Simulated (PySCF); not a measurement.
def2 core potentials replace the inner electrons of Bi.

Cartesian coordinates (Å):
```xyz
14

Bi     2.5250    -0.0081     0.0058
Bi     0.0081     2.5250     0.0007
Bi    -0.0058    -0.0006     2.5250
Bi    -2.5250     0.0081    -0.0058
Bi    -0.0081    -2.5250    -0.0006
Bi     0.0058     0.0006    -2.5250
O      1.3097     1.3040     1.3118
O      1.3157     1.3046    -1.3051
O      1.3013    -1.3130     1.3112
O      1.3073    -1.3123    -1.3058
O     -1.3073     1.3123     1.3058
O     -1.3013     1.3130    -1.3111
O     -1.3157    -1.3046     1.3052
O     -1.3097    -1.3040    -1.3118
```
Charge +2, spin multiplicity 1.

**Question.** Predict the LUMO, HOMO–LUMO gap and HOMO from CAM-B3LYP-D3(BJ)/def2-SVP // PBE0-D3(BJ)/def2-SVP in PySCF 2.14.0.

**Answer.** 
```
Item               Value
-------------  ---------
LUMO            -7.82 eV
HOMO–LUMO gap    8.26 eV
HOMO           -16.07 eV
```
